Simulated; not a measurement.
All-electron atom: Hg IV in [Kr] 4d10 4f14 5s1 5p6 5d10 (not the ground configuration).

Calculated with a radial shooting solver on a logarithmic mesh with Libxc functionals: Dirac Kohn-Sham, LDA (Slater exchange, VWN5 correlation), spin-unpolarised, spherical densities, finite nucleus; Fermi nuclear charge, rms radius 5.4648 fm.

Energy parts (eV):
part                       energy
total                  -534435.07
kinetic                 615873.43
electron-nucleus      -1345200.46
Hartree                 204727.92
exchange-correlation     -9835.96

Orbitals (lengths in bohr, moments of r in powers of bohr; r(90%) holds 90 % of the orbital's charge):
orbital  occ.  eigenvalue (eV)  r(90%)   <1/r>      <r^2>  small-component weight
1s1/2       2        -82970.64  0.0304   97.42  0.0003815                9.24e-02
2s1/2       2        -14727.93   0.109   24.00   0.005747                2.12e-02
2p1/2       2        -14141.74  0.0951   23.97   0.004056                2.13e-02
2p3/2       4        -12196.14   0.107   19.41   0.005242                1.89e-02
3s1/2       2        -3524.105   0.265   8.806    0.03731                7.10e-03
3p1/2       2        -3258.208   0.257   8.726    0.03395                7.06e-03
3p3/2       4        -2827.367   0.279   7.533    0.04035                6.35e-03
3d3/2       4        -2383.504   0.252   7.434    0.03087                6.24e-03
3d5/2       6        -2291.100   0.259   7.164    0.03261                6.05e-03
4s1/2       2        -804.4867   0.573   3.734     0.1803                2.43e-03
4p1/2       2        -690.2860   0.583   3.627     0.1834                2.33e-03
4p3/2       4        -585.9729   0.632   3.211     0.2157                2.06e-03
4d3/2       4        -398.4040   0.660   3.012     0.2264                1.86e-03
4d5/2       6        -378.9407   0.676   2.917     0.2377                1.79e-03
5s1/2       1        -155.2659    1.28   1.539     0.8996                6.38e-04
4f5/2       6        -137.1855   0.764   2.558     0.2751                1.42e-03
4f7/2       8        -132.9725   0.774   2.521     0.2828                1.39e-03
5p1/2       2        -117.0138    1.39   1.417      1.041                5.54e-04
5p3/2       4         -98.0002    1.52   1.265      1.252                4.70e-04
5d3/2       4         -45.4459    2.02  0.9782      2.074                2.91e-04
5d5/2       6         -43.2619    2.09  0.9436      2.213                2.73e-04

The highest occupied level is 5d5/2 at -43.262 eV. The density falls to 0.001 e/bohr^3 at r = 3.23 bohr.

Cost: the calculation behind this took 0.16 s of wall time on one thread of Intel Xeon Platinum 8488C. The host was shared with other jobs.
